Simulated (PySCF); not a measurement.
Al(F)(Br)(Et) (C2H5AlBrF), SMILES [CH2](C)[Al]([Br])[F]. Atoms are numbered in the order given.

```xyz
10

Al    -0.2451    -0.5087    -0.1124
F     -0.5052    -1.9140     0.7434
Br     0.8062     1.1554     0.9929
C     -0.8267    -0.3353    -1.9602
C     -1.5056    -1.5684    -2.5755
H      0.0604    -0.0367    -2.5494
H     -1.4942     0.5457    -2.0036
H     -2.4122    -1.8558    -2.0194
H     -0.8386    -2.4453    -2.5740
H     -1.8058    -1.3868    -3.6209
```

Coordinates come from a B3LYP-D3(BJ)/def2-SVP optimisation. The structure was generated by enumeration; whether it is a known compound was not checked. One conformer was computed; it need not be the lowest.

Calculation: PBE/def2-TZVP in PySCF.

ESP charges are fitted to the potential on shells at 1.4 to 2.0 van der Waals radii. Atomic charges (e):

```
atom  Löwdin  meta-Löwdin    IAO  ESP fit
----  ------  -----------  -----  -------
Al1    -0.23         1.00   1.11     0.66
F2       ___        -0.51  -0.54    -0.36
Br3      ___        -0.28  -0.28    -0.25
C4     -0.42        -0.50  -0.63     0.00
C5     -0.33        -0.33  -0.41     0.04
H6      0.16         0.13   0.16    -0.04
H7      0.16         0.13   0.16    -0.03
H8       ___         0.12   0.14    -0.01
H9       ___         0.12   0.14    -0.01
H10      ___         0.12   0.15    -0.01
```

Q: Complete the blanks. (An estimate is asked for; the answer gives what the named calculation found.)

A: 
- F2, Löwdin: 0.00
- Br3, Löwdin: 0.29
- H8, Löwdin: 0.13
- H9, Löwdin: 0.13
- H10, Löwdin: 0.12
